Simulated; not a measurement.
The numbers below are computed, except where a source is named.
All-electron atom: Es4+ in [Hg] 5f9 6p5.5 7p0.5 (fractional occupations, a model configuration). Level of theory: Dirac Kohn-Sham, PW91, spin-unpolarised, spherical densities, point nucleus; open shells are shared between the two j in proportion to 2j + 1 (a radial shooting solver on a logarithmic mesh with Libxc functionals).

Spin-orbit splittings of the eigenvalues, e(l+1/2) - e(l-1/2), with zeta = 2 splitting/(2l+1) and mean radii in bohr:

shell  occ.  splitting (eV)  zeta (eV)  <r> j=l-1/2  <r> j=l+1/2
2p        6            5559       3706      0.04023      0.05148
3p        6            1306      870.4       0.1228       0.1430
3d       10           252.3      100.9       0.1227       0.1285
4p        6           352.9      235.2       0.2808       0.3193
4d       10           62.87      25.15       0.3132       0.3243
4f       14           17.35      4.957       0.3075       0.3128
5p        6           90.82      60.54       0.5957       0.6762
5d       10           13.53      5.413       0.7393       0.7664
5f        9           2.044     0.5841        1.033        1.058
6p      5.5           16.11      10.74        1.362        1.577
7p      0.5           3.265      2.177        3.081        3.452

The run behind this took 0.26 s of wall time on one thread (processor not recorded).
